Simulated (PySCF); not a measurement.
Two-component Hartree-Fock for Pu⁵⁵⁺ (plutonium, charge +55)

Start: [Kr] 4d3; 4d3/2 filled at m_j = -1/2, +1/2, +3/2. Calculated with PySCF 2.14 in an uncontracted even-tempered set (16 s from 8.9 bohr⁻², ratio 2.8; 14 p from 12 bohr⁻², ratio 2.8; 9 d from 12 bohr⁻², ratio 2.8; 3 f from 43 bohr⁻², ratio 3): generalised Hartree-Fock with the X2C-1e Hamiltonian and a Gaussian nucleus; one run each with spin-orbit coupling (SO) switched off, then screened by Boettger's factors.

| spinor shell | electrons | ε, spin-free (eV) | ε, screened SO (eV) | weight of nominal j (screened SO) | rms radius, screened SO (bohr) |
| --- | --- | --- | --- | --- | --- |
| 1s1/2 | 2 | -125601.8 | -125505.1 | 1.000 | 0.0148 |
| 2s1/2 | 2 | -26303.7 | -26269.6 | 1.000 | 0.0599 |
| 2p1/2 | 2 | -22283.9 | -25441.9 | 1.000 | 0.0500 |
| 2p3/2 | 4 | -22283.9 | -21170.3 | 1.000 | 0.0598 |
| 3s1/2 | 2 | -8915.6 | -8902.1 | 1.000 | 0.151 |
| 3p1/2 | 2 | -7778.2 | -8533.4 | 1.000 | 0.144 |
| 3p3/2 | 4 | -7778.2 | -7499.2 | 1.000 | 0.162 |
| 3d3/2 | 4 | -6822.0 | -6944.2 | 1.000 | 0.140 |
| 4s1/2 | 2 | -4105.9 | -4100.6 | 1.000 | 0.317 |
| 4p1/2 | 2 | -3693.9 | -3949.8 | 1.000 | 0.310 |
| 4p3/2 | 4 | -3693.9 | -3596.9 | 1.000 | 0.338 |
| 4d3/2 | 3 | -3338.1 | -3370.9 | 0.999 | 0.322 |

(1) Where does 3d5/2 lie, and what is the 3d spin-orbit splitting (screened SO)?

| quantity | spin-free | screened SO |
| --- | --- | --- |
| E (hartree) | -27218.02871 | -27320.93184 |
| M_J | 3/2 | 3/2 |
| ⟨J²⟩ | 6.750 | 3.754 |
| ⟨L²⟩ | 12.000 | 7.645 |
| ⟨S²⟩ | 3.750 | 2.227 |

Each row is a mean over spinors that exchange with the open shell spreads.

Breit and QED terms are absent; they matter most for the inner s and p1/2 levels.

Densities and radii are taken from the X2C orbitals without a picture-change correction, which distorts them close to the nucleus.

Without spin-orbit coupling the j labels of p, d and f shells carry no meaning; the spin-free column gives the mean over the occupied spinors of each nl shell, and its ⟨J²⟩ belongs to a mixture of degenerate components.

Results:

(1) At -6728.3 eV, 215.89 eV above 3d3/2.

Timing: of two timed runs behind this, the shorter took 6 s of wall time and the longer 16 s, on one thread of Arm Neoverse V2. The hosts were shared with other jobs, which can slow a run. Work shared with other runs, such as the integrals, isn't counted.
